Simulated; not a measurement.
A set of 12 reactions (ligand exchange), with CCSD(T)/CBS values in kJ/mol:

```tsv
reaction	ΔE
`[F][GeH2][Br]` + `N=C[SiH3]` → `[F][GeH2]/[N]=C/[SiH3]` + HBr	66.1
`F[SiH2][AlH][Cl]` + `OBS` → `SB[O][AlH][Cl]` + `F[SiH3]`	-157.1
`CC(C)B(F)F` + `C=N` → `C=NB(F)F` + `CCC`	-57.8
`F[SiH2][AlH][Cl]` + `N[SiH3]` → `F[SiH2][AlH][NH][SiH3]` + HCl	56.6
`BN[SiH](C)C` + `BO` → `BO[SiH](C)C` + `BN`	-46.9
`[SH][AlH][Br]` + NH₃ → `[NH2][AlH][Br]` + H₂S	20.1
`CB(C)CS` + CH₃NH₂ → `CNB(C)C` + CH₃SH	-121.6
`C[SiH2]OP` + NH₃ → `N[SiH2]OP` + CH₄	-67.9
`[NH2][SnH]([F])[O][SiH3]` + `BCO` → `BCO[SiH3]` + `[NH2][SnH]([OH])[F]`	18.6
`[CH3][Al]([SiH3])[SiH3]` + HCl → `[CH3][Al]([SiH3])[Cl]` + SiH₄	-169.7
`[F][Al]1[CH]=[C]1[SiH3]` + `N=CCF` → `FC/C=N\[SiH3]` + `[F][Al]1[CH]=[CH]1`	-11.2
`[SH][Ge]([SH])([SH])[SH]` + H–F → `[F][Ge]([SH])([SH])[SH]` + H₂S	-6.7
```

Isolated molecules relaxed with PBE0-D4/def2-TZVP; ΔE leaves out vibrations. CCSD(T)/CBS adds triple-zeta CCSD(T) − MP2 to the extrapolated MP2 energy (def2 sets, frozen cores). This one scheme is used for every species. Double bonds are as drawn, so ΔE can hold a change between cis and trans. DFT in def2-TZVPP. B3LYP here is the variant with VWN-RPA as its local correlation; programs differ in this. Elements past krypton have def2 core potentials. For Br, Ge, Sn outer-core shells are correlated without core-valence functions, which leaves a few kJ/mol of doubt a bond. Scalar relativity is left out up to krypton. Each species was taken in one conformer, which may not be the lowest. Close contacts that the SMILES don't draw, and that count in the energies: S···B 2.35 Å in `CB(C)CS`; O···B 1.68 Å in `BCO`.

Q: Give the mean, mean absolute and largest difference (level minus CCSD(T)/CBS, kJ/mol) for: PBE-D4, r2SCAN-D4, PBE0-D4, B3LYP-D4, ωB97M-V, B2PLYP, PBE, r2SCAN, PBE0, B3LYP, SCS-MP2/def2-TZVPP, CCSD(T)/def2-TZVPP, SCS-MP2/def2-QZVPP, HF/CBS(def2). (An estimate is asked.)

A: Computed: 
| level | mean | mean absolute | largest |
| --- | --- | --- | --- |
| PBE-D4 | 5.1 | 6.6 | 27.9 |
| r2SCAN-D4 | -0.9 | 3.4 | -11.1 |
| PBE0-D4 | 4.0 | 5.4 | 19.6 |
| B3LYP-D4 | -3.9 | 4.1 | -12.1 |
| ωB97M-V | -2.1 | 3.1 | -10.6 |
| B2PLYP | -4.7 | 5.8 | -13.4 |
| PBE | 4.2 | 7.5 | 28.5 |
| r2SCAN | -1.1 | 3.8 | -13.0 |
| PBE0 | 3.2 | 6.1 | 20.2 |
| B3LYP | -5.4 | 7.9 | -20.0 |
| SCS-MP2/def2-TZVPP | -3.7 | 3.8 | -12.4 |
| CCSD(T)/def2-TZVPP | -0.6 | 1.9 | -5.3 |
| SCS-MP2/def2-QZVPP | -3.6 | 3.8 | -12.5 |
| HF/CBS(def2) | -11.8 | 16.9 | -29.2 |

The largest T1 diagnostic in the set is 0.014, for `[F][Al]1[CH]=[CH]1` (customary mark 0.02).

CCSD(T)/CBS is a level of theory with its own doubt, and the functionals carry their triple-zeta basis error, so these figures describe this set and don't rank the functionals.

Wall-clock times of runs on species here (2 to 15 atoms): PBE-D4/def2-TZVPP single point (44 runs), 0.2 to 5 s each on 2 to 4 threads, plus one NVIDIA H100 GPU for 2 of the runs; r2SCAN-D4/def2-TZVPP single point (44 runs), 0.45 to 11 s each on 2 to 4 threads, plus one NVIDIA H100 GPU for 2 of the runs; MP2/def2-QZVPP single point (31 runs), 3.8 to 37 s each on 2 to 4 threads, plus one NVIDIA H100 GPU for 2 of the runs; PBE0-D4/def2-TZVP vibrational analysis (37 runs), 1.2 s to 3.6 min each on 2 to 4 threads, plus one NVIDIA H100 GPU for 2 of the runs. They ran on various AMD EPYC, Arm Neoverse and Intel Xeon processors (where recorded). Some hosts and some GPUs were shared, so the times are rough. The program was a development build.
